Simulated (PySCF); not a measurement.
Someone meant to run HF/6-31G** run with PySCF on zinc atom (Zn), singlet.

The PySCF input:
```python
from pyscf import gto, scf

mol = gto.Mole()
mol.atom = '''
    Zn    0.00000000    0.00000000    0.00000000
'''
mol.basis = '6-311g**'
mol.verbose = 4
mol.build()

mf = scf.RHF(mol)
mf.kernel()
```

It wrote (shortened):

```
Traceback (most recent call last):
  File "site-packages/pyscf/gto/basis/__init__.py", line 718, in load
  File "site-packages/pyscf/gto/basis/parse_nwchem.py", line 102, in load
pyscf.lib.exceptions.BasisNotFoundError: Basis set not found for Zn

During handling of the above exception, another exception occurred:

Traceback (most recent call last):
  File "site-packages/pyscf/gto/basis/__init__.py", line 737, in load
  File "site-packages/basis_set_exchange/api.py", line 246, in get_basis
KeyError: 'Element zn (Z=30) not found in basis 6-311g** version 0'

During handling of the above exception, another exception occurred:

Traceback (most recent call last):
  File "input.py", line 9, in <module>
  File "site-packages/pyscf/gto/mole.py", line 2563, in build
  File "site-packages/pyscf/gto/mole.py", line 458, in format_basis
  File "site-packages/pyscf/gto/mole.py", line 493, in converter
  File "site-packages/pyscf/gto/mole.py", line 486, in load
  File "site-packages/pyscf/gto/basis/__init__.py", line 740, in load
pyscf.lib.exceptions.BasisNotFoundError: Basis set not found for Zn in 6-311g**
```

Question: What went wrong, and how is it mended?

Answer: 6-311G** has no functions for one of the elements. The program stops before any SCF cycle: `pyscf.lib.exceptions.BasisNotFoundError: Basis set not found for Zn in 6-311g**`. Mend: use a set that covers all elements, such as 6-31G**.
```diff
 '''
-mol.basis = '6-311g**'
+mol.basis = '6-31g**'
 mol.build()
```
The mended run converges to -1777.48110 Eh.
